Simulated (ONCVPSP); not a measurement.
**What one change does to a pseudopotential (americium, ONCV)**

```json
{
 "Element": "americium",
 "Generator": "ONCVPSP 4.0.1",
 "Type": "optimised norm-conserving Vanderbilt (ONCV)",
 "Functional": "LDA (Perdew-Zunger)",
 "Relativity": "scalar-relativistic",
 "Frozen core": "[Xe] 4f14 5d10 6s2",
 "Valence charge": "15",
 "Reference configuration": "5f7 6p6 6d1 7s1",
 "Partial waves": "7s: rc 2.60 bohr, ncon 3, nbas 7, qcut 2.4 1/bohr, 1 projector; 6p: rc 2.75 bohr, ncon 5, nbas 9, qcut 6.3 1/bohr, 2 projectors, debl 1.5 Ha; 6d: rc 4.00 bohr, ncon 4, nbas 8, qcut 4.1 1/bohr, 2 projectors, debl 1.7 Ha; 5f: rc 1.10 bohr, ncon 5, nbas 9, qcut 10.2 1/bohr, local",
 "Local potential": "the f channel",
 "Core correction": "none"
}
```

Change: f: qcut 9.

Cutoffs: the cutoffs (Ha) at which the residual kinetic energy of the hardest occupied pseudo-wave falls to 1 and 0.1 mHa per electron; they do not see the model core or the augmentation charge, which bear on the density cutoff. Errors are all-electron minus pseudo energies relative to the spin-unpolarised reference configuration.

Question: Predict the effect on cutoff, ghosts and configuration errors.

Answer: The potential gets harder (209 Ha and 268 Ha → 249 Ha and 283 Ha); the bound ghosts move from p, s to s; the lowest positive-energy flag moves from none to p at 13.6 eV; of the 3 tests that both files solve, the error grows in 0 and shrinks in 1 by more than 15 % and 0.3 meV (median size 5.0 → 5.1 meV); the range in which the s phases agree widens (upper end 0.5 → 2.0).

```tsv
quantity	base	changed
cutoff, loose	209 Ha	249 Ha
cutoff, tight	268 Ha	283 Ha
loose cutoff by channel	s 6.1 Ha, p 11 Ha, d 4.5 Ha, f 209 Ha	s 6.1 Ha, p 11 Ha, d 4.5 Ha, f 249 Ha
bound ghosts	s, p	s
GHOST(+) flags under 300 eV	none	p at 13.6 eV
tests with a reliable result	3 of 4	3 of 4
error for 5f7 6p6 6d0 7s2, meV [ΔE -2.75 eV]	+5.0	+5.1
error for 5f7 6p6 6d0 7s1, meV [ΔE 3.90 eV]	+1.6	+0.4
error for 5f8 6p6 6d0 7s0, meV [ΔE 5.55 eV]	-161	-140
s: phases at 2.64 bohr within 0.05 rad from the reference energy up to (Ha; the scan ends near 5)	0.5	2.0
p: phases at 2.78 bohr within 0.05 rad from the reference energy up to (Ha; the scan ends near 5)	4.4	4.9
d: phases at 4.06 bohr within 0.05 rad from the reference energy up to (Ha; the scan ends near 5)	2.4	2.4
f: phases at 1.11 bohr within 0.05 rad from the reference energy up to (Ha; the scan ends near 5)	to the end of the scan	to the end of the scan
```

 A true bound ghost makes a file unfit for plane-wave use even where its test errors are small: the radial tests pick states by their node count and pass the ghost by.

The phases are scanned on a grid, which can step over a narrow ghost, so a range of agreement may be shorter than given.

Cost: two timed runs behind this took 6.3 s of wall time each, on one thread (processor not recorded).
